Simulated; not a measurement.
Reaction (formal exchange of groups at a Te–C bond): `[SiH3]OC[TeH]` + `FC1CO1` → `FC1([TeH])CO1` + `CO[SiH3]`

Computed with an electronic-structure code on PBE0-D4/def2-TZVP structures; ΔE is electronic, products minus reactants. CCSD(T)/CBS is the MP2 limit (def2-TZVPP, def2-QZVPP) plus CCSD(T) − MP2 in def2-TZVPP, frozen cores. DFT in def2-TZVPP. B3LYP here is the variant with VWN-RPA as its local correlation; programs differ in this. Elements past krypton have def2 core potentials. For Te outer-core shells are correlated without core-valence functions, which leaves a few kJ/mol of doubt a bond. One conformer a species, not always the lowest.

| level | ΔE (kcal/mol) | difference from CCSD(T)/CBS |
| --- | --- | --- |
| PBE0-D4 | 3.9 | 0.3 |
| ωB97X-V | 2.7 | -0.9 |
| ωB97M-V | 2.9 | -0.7 |
| PBE | 3.3 | -0.3 |
| r2SCAN | 3.2 | -0.4 |
| PBE0 | 3.6 | 0.0 |
| B3LYP | 3.1 | -0.5 |
| HF/def2-TZVPP | 3.6 | 0.0 |
| MP2/def2-TZVPP | 3.4 | -0.2 |
| CCSD/def2-TZVPP | 3.5 | -0.1 |
| CCSD(T)/def2-TZVPP | 3.5 | -0.1 |
| HF/def2-QZVPP | 3.5 | -0.1 |
| SCS-MP2/def2-QZVPP | 3.1 | -0.5 |
| HF/CBS(def2) | 3.5 | -0.1 |
| MP2/CBS(def2) | 3.5 | -0.1 |
| CCSD/CBS(def2) | 3.6 | 0.0 |
| CCSD(T)/CBS | 3.6 | 0 |

Largest T1 diagnostic among the species: 0.012.

CCSD(T)/CBS has its own doubt, a few kJ/mol and more with outer-core shells, so smaller differences from it don't rank the levels.

Wall-clock times of runs on species here (7 to 10 atoms): PBE0-D4/def2-TZVPP single point (4 runs), 2.6 to 3.1 s each; B97M-V/def2-TZVPP single point (3 runs), 7.5 to 10 s each; PBE0-D4/def2-TZVP relaxation (4 runs), 15 s to 3.1 min each; CCSD(T)/def2-TZVPP single point (4 runs), 40 s to 3.2 min each. They ran on 2 to 4 threads of Arm Neoverse V1 (where recorded). Some hosts were shared, so the times are rough. The program was a development build.
